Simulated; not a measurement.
Species: Cn. Configuration: [Rn] 5f14 6d10 7s1 6f1 (a chosen configuration; the ground configuration is not known).

Method: Dirac Kohn-Sham, PBE, spin-unpolarised, spherical densities, point nucleus; open shells are shared between the two j in proportion to 2j + 1; computed with a radial shooting solver on a logarithmic mesh with Libxc functionals.

Energy parts (hartree):
| part | energy |
|---|---|
| total | -47523.9726 |
| kinetic | 69634.3709 |
| electron-nucleus | -133340.8189 |
| Hartree | 16888.8145 |
| exchange-correlation | -706.3391 |

Orbitals (lengths in bohr, moments of r in powers of bohr; r(max) is where P^2 peaks):
| orbital | occ. | eigenvalue (hartree) | r(max) |
|---|---|---|---|
| 1s1/2 | 2 | -7091.537 | 0.005187 |
| 2s1/2 | 2 | -1441.348 | 0.03435 |
| 2p1/2 | 2 | -1395.272 | 0.02249 |
| 2p3/2 | 4 | -994.4009 | 0.03458 |
| 3s1/2 | 2 | -385.6947 | 0.09920 |
| 3p1/2 | 2 | -365.4603 | 0.09052 |
| 3p3/2 | 4 | -268.4999 | 0.1139 |
| 3d3/2 | 4 | -240.4307 | 0.08612 |
| 3d5/2 | 6 | -223.9915 | 0.09180 |
| 4s1/2 | 2 | -110.0730 | 0.2200 |
| 4p1/2 | 2 | -100.6109 | 0.2150 |
| 4p3/2 | 4 | -73.00635 | 0.2578 |
| 4d3/2 | 4 | -59.36768 | 0.2438 |
| 4d5/2 | 6 | -54.94503 | 0.2547 |
| 4f5/2 | 6 | -37.04649 | 0.2082 |
| 4f7/2 | 8 | -35.74647 | 0.2129 |
| 5s1/2 | 2 | -28.57268 | 0.4388 |
| 5p1/2 | 2 | -24.44274 | 0.4440 |
| 5p3/2 | 4 | -16.55743 | 0.5246 |
| 5d3/2 | 4 | -10.85077 | 0.5423 |
| 5d5/2 | 6 | -9.74384 | 0.5648 |
| 5f5/2 | 6 | -3.03041 | 0.6084 |
| 5f7/2 | 8 | -2.79870 | 0.6208 |
| 6s1/2 | 2 | -5.28231 | 0.8708 |
| 6p1/2 | 2 | -3.82501 | 0.9176 |
| 6p3/2 | 4 | -2.20414 | 1.115 |
| 6d3/2 | 4 | -0.64329 | 1.345 |
| 6d5/2 | 6 | -0.52268 | 1.431 |
| 6f5/2 | 0.428571 | -0.01596 | 16.63 |
| 6f7/2 | 0.571429 | -0.01596 | 16.63 |
| 7s1/2 | 1 | -0.59566 | 2.027 |
| 7p1/2 | 0 | -0.31342 | 2.404 |
| 7p3/2 | 0 | -0.18400 | 3.207 |
| 7d3/2 | 0 | -0.03995 | 8.752 |
| 7d5/2 | 0 | -0.03853 | 9.206 |

The highest occupied level is 6f7/2 at -0.434 eV. The configuration is held as typed, so some empty levels lie below it. The density falls to 0.001 e/bohr^3 at r = 4.00 bohr. Summed over all electrons, <r^2> = 395.0 bohr^2, which gives a Langevin (diamagnetic) susceptibility term of -313 x 10^-6 cm^3/mol.

Time and hardware: the calculation behind this took 0.3 s of wall time on one thread (processor not recorded).
